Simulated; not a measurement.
The gradient vanishes at this geometry of H8Si5.

```xyz
13

Si    -1.1871    -1.1634    -0.8642
Si     0.3001    -2.3582    -2.1341
Si     1.2088    -1.4074    -0.2575
Si     1.7948     0.6532     0.7122
Si    -1.7580     1.0146    -0.1862
H     -2.3635    -2.0133    -0.4568
H      1.8688    -2.4442     0.6154
H      1.5620     1.7932    -0.2225
H      3.2651     0.5451     0.9799
H      1.0986     0.9252     2.0091
H     -0.8983     2.0437    -0.8413
H     -3.1698     1.2021    -0.6517
H     -1.7214     1.2094     1.2975
```
Charge 0, spin multiplicity 1.

Question: Is this stationary point a minimum or a saddle point for PBE/def2-TZVP, restricted as run? Give the evidence from the Hessian.

Answer: First-order saddle, 95i cm⁻¹. Modes (cm⁻¹): 95i, 46, 86, 86, 103, 179, 257, 305, 349, 401, 439, 467 (the lowest ones). The lowest imaginary mode moves mainly H11, H8, H10, H13, H12. Stepping along it and relaxing lowers the energy by 0.19 kcal/mol: the bonds are kept (that point against this one: another conformation or arrangement), and the point group is then C1 (minimum). Another start of this set ends 46.2 kcal/mol lower than the final point ([SiH2]1[SiH]2[SiH2][SiH]1[SiH2]2; D3h).
